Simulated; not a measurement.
A geometry optimisation was started from the structure below. CH6F2Si2 (intended: SMILES F[SiH2][C@H](F)[SiH3]), torsions set: F1-Si2-C3-Si5 = 180 deg, Si2-C3-Si5-H9 = 0 deg.

```xyz
11

F      1.5572    -0.7536    -2.4171
Si     1.0634     0.1730    -1.0971
C     -0.2976    -0.7154    -0.1763
F     -1.3698    -0.9192    -1.0232
Si    -0.8449     0.3100     1.2855
H      0.5702     1.4761    -1.5675
H      2.2047     0.3813    -0.1941
H      0.0802    -1.6944     0.1830
H     -0.0599     1.5523     1.3306
H     -2.2719     0.6383     1.1489
H     -0.6316    -0.4484     2.5273
```
Charge 0, spin multiplicity 1.

Problem. What does the optimisation end at, by PBE0/def2-TZVP, restricted?

Solution. After 20 energy evaluations the energy has fallen by 21.27 kJ/mol and the intended bonds are there. The end point (C1): minimum. The set torsions now read 169, 53°.

Final geometry:
```xyz
11

F      1.6659    -0.9271    -2.2279
Si     1.1949     0.0584    -1.0602
C     -0.4078    -0.5526    -0.2924
F     -1.4555    -0.4129    -1.2200
Si    -0.8940     0.3317     1.3189
H      0.9971     1.4025    -1.6473
H      2.2464     0.0656    -0.0130
H     -0.3069    -1.6234    -0.0662
H     -0.8954     1.8034     1.1190
H     -2.2468    -0.1200     1.7266
H      0.1021    -0.0256     2.3625
```

Another start of this set ends 0.67 kJ/mol lower at this level (same bonds; that end against this one: another conformation, F–Si–C–Si torsions −47° against 169°; C1). Bonds are judged by distance (1.2 times the sum of covalent radii, 1.32 for bridging hydrogen, 1.5 where pieces are held stiffly; atoms across a flat four-ring of two O, N, S or halogen bridges, and doubly bridged s-block atoms, are not joined).
